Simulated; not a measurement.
All-electron atom: Lv30+ in [Hg] 5f(5/2: 5, 7/2: 1) (not the ground configuration). Method: Dirac Kohn-Sham, relativistic LDA (MacDonald-Vosko exchange, VWN5 correlation), spin-unpolarised, spherical densities, finite nucleus; Fermi nuclear charge, rms radius 6.12 fm (estimated from 0.836 A^(1/3) + 0.57 fm); computed with a radial shooting solver on a logarithmic mesh with Libxc functionals.

Spin-orbit splittings of the eigenvalues, e(l+1/2) - e(l-1/2), with zeta = 2 splitting/(2l+1) and mean radii in bohr:

shell,occ.,splitting (eV),zeta (eV),<r> j=l-1/2,<r> j=l+1/2
2p,6,13030,8690,0.02890,0.04296
3p,6,3181,2121,0.09246,0.1175
3d,10,522.0,208.8,0.09982,0.1065
4p,6,924.8,616.5,0.2101,0.2550
4d,10,144.9,57.98,0.2454,0.2569
4f,14,43.70,12.49,0.2350,0.2404
5p,6,288.6,192.4,0.4204,0.4977
5d,10,42.97,17.19,0.5125,0.5322
5f,6,11.39,3.253,0.5586,0.5674

Run time: the run behind this took 0.23 s of wall time on one thread (processor not recorded).
